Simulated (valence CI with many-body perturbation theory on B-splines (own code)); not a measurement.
**Ds XCVI: electric-dipole lines**

Method: relativistic CI+MBPT: five valence electrons over a frozen Dirac-Fock core [Ne], radial functions for each j: 9 s, 9 p, 8 d, 6 f, 3 g, 1 h, with the one-electron correlation potential Σ1, the two-electron term Σ2, the three-electron term Σ3, Breit, model QED; selected CI, second order for the rest (own B-spline code, finite nucleus).

The last digits are not significant, and no measured levels were compared; by estimate large intervals hold to a few tenths of a per cent, small ones and those within an open d or f shell to about a per cent. Among the levels kept, up to 620 cm⁻¹ of a level comes from second order outside the variational space, and about a tenth of that is noise between levels of different J, which matters for small intervals.

Lines 101 to 150 of 223 in falling wavelength, among levels below 303.35 Ry, chosen from the strongest by gf and those to the six lowest levels. Wavelengths and rates use the calculated energies. Electric multipoles are in the length gauge, E1 and E2 with the static RPA response of the core. Weak lines are less certain than strong ones. Lines between different terms over intervals too small for the method are left out, as are lines whose strength nearly cancels. The highest levels of a list are the least certain.

Levels are named by their leading jj configuration (3d3/2^4 stands for four electrons in 3d with j = 3/2), which in mixed levels can hold well under half, so a name can repeat and another be missing. Letters in brackets count levels of one name in rising energy.

| λ vac (Å) | Upper | Lower | A (s⁻¹) | S (a.u.) with core polarisation | S without |
| --- | --- | --- | --- | --- | --- |
| 15.12 | (3s 3p1/2^2 3p3/2 3d5/2) J=7/2 [b] | (3s^2 3p1/2 3p3/2 3d3/2) J=5/2 [b] | 1.92e+11 | 2.62e-03 | 2.64e-03 |
| 14.87 | (3s^2 3p1/2 3d3/2 3d5/2) J=1/2 | (3s^2 3p1/2 3p3/2 3d3/2) J=1/2 [c] | 1.67e+11 | 5.40e-04 | 5.44e-04 |
| 14.58 | (3s^2 3p1/2 3d3/2 3d5/2) J=5/2 [b] | (3s^2 3p1/2 3p3/2 3d3/2) J=5/2 [b] | 8.91e+10 | 8.18e-04 | 8.24e-04 |
| 14.42 | (3s^2 3p1/2 3p3/2 3d5/2) J=3/2 [a] | (3s^2 3p1/2 3p3/2^2) J=1/2 | 1.48e+10 | 8.75e-05 | 8.82e-05 |
| 14.35 | (3s^2 3p1/2 3p3/2 3d5/2) J=7/2 [a] | (3s^2 3p1/2 3p3/2^2) J=5/2 | 7.90e+09 | 9.23e-05 | 9.30e-05 |
| 14.19 | (3s 3p1/2^2 3p3/2 3d5/2) J=3/2 [a] | (3s^2 3p1/2 3p3/2 3d3/2) J=3/2 [b] | 1.71e+11 | 9.63e-04 | 9.71e-04 |
| 14.02 | (3s 3p1/2^2 3p3/2 3d5/2) J=3/2 [a] | (3s^2 3p1/2 3p3/2 3d3/2) J=1/2 [a] | 1.48e+11 | 8.07e-04 | 8.13e-04 |
| 13.98 | (3s^2 3p1/2 3p3/2 3d5/2) J=3/2 [a] | (3s^2 3p1/2 3p3/2^2) J=5/2 | 2.05e+11 | 1.10e-03 | 1.11e-03 |
| 13.88 | (3s^2 3p1/2 3p3/2 3d5/2) J=5/2 [a] | (3s^2 3p1/2 3p3/2^2) J=5/2 | 1.34e+12 | 1.06e-02 | 1.07e-02 |
| 13.87 | (3s^2 3p1/2 3d3/2 3d5/2) J=5/2 [a] | (3s^2 3p1/2 3p3/2 3d3/2) J=7/2 | 6.22e+10 | 4.91e-04 | 4.95e-04 |
| 13.84 | (3s^2 3p1/2 3d3/2 3d5/2) J=7/2 [a] | (3s^2 3p1/2 3p3/2 3d3/2) J=7/2 | 6.08e+11 | 6.36e-03 | 6.41e-03 |
| 13.81 | (3s 3p1/2^2 3p3/2 3d5/2) J=3/2 [a] | (3s^2 3p1/2 3p3/2 3d3/2) J=3/2 [a] | 8.27e+11 | 4.30e-03 | 4.34e-03 |
| 13.81 | (3s^2 3p1/2 3d3/2 3d5/2) J=5/2 [c] | (3s^2 3p1/2 3p3/2 3d3/2) J=3/2 [c] | 2.80e+12 | 2.19e-02 | 2.20e-02 |
| 13.73 | (3s^2 3p1/2 3p3/2 3d5/2) J=3/2 [a] | (3s^2 3p1/2 3p3/2^2) J=3/2 | 1.82e+12 | 9.30e-03 | 9.37e-03 |
| 13.64 | (3s^2 3p1/2 3p3/2 3d5/2) J=5/2 [a] | (3s^2 3p1/2 3p3/2^2) J=3/2 | 6.24e+11 | 4.69e-03 | 4.72e-03 |
| 13.63 | (3s 3p1/2^2 3p3/2 3d5/2) J=5/2 | (3s 3p1/2^2 3p3/2^2) J=5/2 | 1.94e+12 | 1.46e-02 | 1.47e-02 |
| 13.63 | (3s^2 3p1/2 3d3/2 3d5/2) J=5/2 [b] | (3s^2 3p1/2 3p3/2 3d3/2) J=7/2 | 5.71e+10 | 4.28e-04 | 4.32e-04 |
| 13.61 | (3s^2 3p1/2^2 3d5/2) J=5/2 | (3s^2 3p1/2^2 3p3/2) J=3/2 | 2.87e+12 | 2.14e-02 | 2.16e-02 |
| 13.60 | (3s^2 3p1/2 3d3/2 3d5/2) J=5/2 [a] | (3s^2 3p1/2 3p3/2 3d3/2) J=5/2 [a] | 7.64e+11 | 5.69e-03 | 5.74e-03 |
| 13.59 | (3s^2 3p1/2 3p3/2 3d5/2) J=3/2 [b] | (3s^2 3p1/2 3p3/2^2) J=1/2 | 2.80e+12 | 1.39e-02 | 1.40e-02 |
| 13.59 | (3s^2 3p1/2 3d3/2 3d5/2) J=3/2 [b] | (3s^2 3p1/2 3p3/2 3d3/2) J=3/2 [c] | 7.03e+11 | 3.48e-03 | 3.51e-03 |
| 13.57 | (3s^2 3p1/2 3d3/2 3d5/2) J=7/2 [a] | (3s^2 3p1/2 3p3/2 3d3/2) J=5/2 [a] | 2.34e+12 | 2.31e-02 | 2.33e-02 |
| 13.57 | (3s 3p1/2^2 3p3/2 3d5/2) J=3/2 [b] | (3s^2 3p1/2 3p3/2 3d3/2) J=1/2 [b] | 1.23e+12 | 6.09e-03 | 6.13e-03 |
| 13.56 | (3s^2 3p1/2 3d3/2 3d5/2) J=5/2 [b] | (3s^2 3p1/2 3p3/2 3d3/2) J=3/2 [b] | 2.44e+12 | 1.80e-02 | 1.81e-02 |
| 13.55 | (3s^2 3p1/2 3p3/2 3d5/2) J=1/2 | (3s^2 3p1/2 3p3/2^2) J=1/2 | 3.35e+12 | 8.22e-03 | 8.29e-03 |
| 13.54 | (3s^2 3p1/2 3d3/2 3d5/2) J=9/2 | (3s^2 3p1/2 3p3/2 3d3/2) J=7/2 | 2.91e+12 | 3.57e-02 | 3.60e-02 |
| 13.53 | (3s^2 3p1/2 3p3/2 3d5/2) J=5/2 [b] | (3s^2 3p1/2 3p3/2^2) J=5/2 | 9.12e+11 | 6.69e-03 | 6.74e-03 |
| 13.52 | (3s^2 3p1/2 3d3/2 3d5/2) J=3/2 [a] | (3s^2 3p1/2 3p3/2 3d3/2) J=3/2 [b] | 1.47e+12 | 7.18e-03 | 7.24e-03 |
| 13.50 | (3s^2 3p1/2 3d3/2 3d5/2) J=3/2 [a] | (3s^2 3p1/2 3p3/2 3d3/2) J=1/2 [b] | 6.08e+11 | 2.95e-03 | 2.97e-03 |
| 13.48 | (3s 3p1/2^2 3p3/2 3d5/2) J=1/2 | (3s^2 3p1/2 3p3/2 3d3/2) J=1/2 [a] | 2.51e+12 | 6.06e-03 | 6.10e-03 |
| 13.47 | (3s^2 3p1/2 3d3/2 3d5/2) J=3/2 [b] | (3s^2 3p1/2 3p3/2 3d3/2) J=1/2 [c] | 2.16e+12 | 1.04e-02 | 1.05e-02 |
| 13.46 | (3s 3p1/2^2 3p3/2 3d5/2) J=7/2 [a] | (3s 3p1/2^2 3p3/2^2) J=5/2 | 3.08e+12 | 2.97e-02 | 2.99e-02 |
| 13.44 | (3s 3p1/2^2 3p3/2 3d5/2) J=3/2 [b] | (3s^2 3p1/2 3p3/2 3d3/2) J=1/2 [a] | 1.25e+12 | 6.00e-03 | 6.04e-03 |
| 13.44 | (3s^2 3p1/2 3d3/2 3d5/2) J=5/2 [a] | (3s^2 3p1/2 3p3/2 3d3/2) J=3/2 [a] | 2.75e+12 | 1.98e-02 | 1.99e-02 |
| 13.42 | (3s^2 3p1/2 3p3/2 3d5/2) J=7/2 [b] | (3s^2 3p1/2 3p3/2^2) J=5/2 | 4.82e+12 | 4.60e-02 | 4.64e-02 |
| 13.41 | (3s^2 3p1/2 3d3/2 3d5/2) J=1/2 | (3s^2 3p1/2 3p3/2 3d3/2) J=3/2 [b] | 5.65e+11 | 1.35e-03 | 1.36e-03 |
| 13.39 | (3s^2 3p1/2 3d3/2 3d5/2) J=1/2 | (3s^2 3p1/2 3p3/2 3d3/2) J=1/2 [b] | 2.34e+12 | 5.55e-03 | 5.59e-03 |
| 13.37 | (3s^2 3p1/2 3d3/2 3d5/2) J=5/2 [b] | (3s^2 3p1/2 3p3/2 3d3/2) J=5/2 [a] | 5.88e+11 | 4.17e-03 | 4.20e-03 |
| 13.37 | (3s^2 3p1/2 3d3/2 3d5/2) J=3/2 [a] | (3s^2 3p1/2 3p3/2 3d3/2) J=1/2 [a] | 4.91e+11 | 2.32e-03 | 2.33e-03 |
| 13.34 | (3s^2 3p1/2 3d3/2 3d5/2) J=3/2 [a] | (3s^2 3p1/2 3p3/2 3d3/2) J=5/2 [a] | 3.53e+11 | 1.66e-03 | 1.67e-03 |
| 13.34 | (3s 3p1/2^2 3p3/2 3d5/2) J=3/2 [a] | (3s 3p1/2^2 3p3/2^2) J=5/2 | 3.95e+11 | 1.85e-03 | 1.87e-03 |
| 13.30 | (3s^2 3p1/2 3p3/2 3d5/2) J=5/2 [b] | (3s^2 3p1/2 3p3/2^2) J=3/2 | 4.61e+12 | 3.21e-02 | 3.24e-02 |
| 13.30 | (3s^2 3p1/2 3d3/2 3d5/2) J=5/2 [c] | (3s^2 3p1/2 3p3/2 3d3/2) J=5/2 [b] | 3.26e+11 | 2.27e-03 | 2.29e-03 |
| 13.28 | (3s 3p1/2^2 3p3/2 3d5/2) J=1/2 | (3s^2 3p1/2 3p3/2 3d3/2) J=3/2 [a] | 2.78e+11 | 6.43e-04 | 6.48e-04 |
| 13.28 | (3s^2 3p1/2 3d3/2 3d5/2) J=7/2 [b] | (3s^2 3p1/2 3p3/2 3d3/2) J=5/2 [b] | 2.91e+12 | 2.69e-02 | 2.71e-02 |
| 13.26 | (3s^2 3p1/2 3d3/2 3d5/2) J=1/2 | (3s^2 3p1/2 3p3/2 3d3/2) J=1/2 [a] | 2.57e+11 | 5.92e-04 | 5.97e-04 |
| 13.25 | (3s 3p1/2^2 3p3/2 3d5/2) J=3/2 [b] | (3s^2 3p1/2 3p3/2 3d3/2) J=3/2 [a] | 2.57e+11 | 1.18e-03 | 1.19e-03 |
| 13.21 | (3s^2 3p1/2 3d3/2 3d5/2) J=5/2 [b] | (3s^2 3p1/2 3p3/2 3d3/2) J=3/2 [a] | 5.24e+11 | 3.57e-03 | 3.60e-03 |
| 13.20 | (3s^2 3p1/2 3p3/2 3d5/2) J=3/2 [b] | (3s^2 3p1/2 3p3/2^2) J=5/2 | 3.78e+11 | 1.72e-03 | 1.73e-03 |
| 13.18 | (3s 3p1/2^2 3p3/2 3d5/2) J=7/2 [b] | (3s 3p1/2^2 3p3/2^2) J=5/2 | 1.28e+12 | 1.16e-02 | 1.17e-02 |

Timing: the calculation behind this needed 2.8 min on one thread of Arm Neoverse V1. The host was shared with other jobs, which can slow a run.
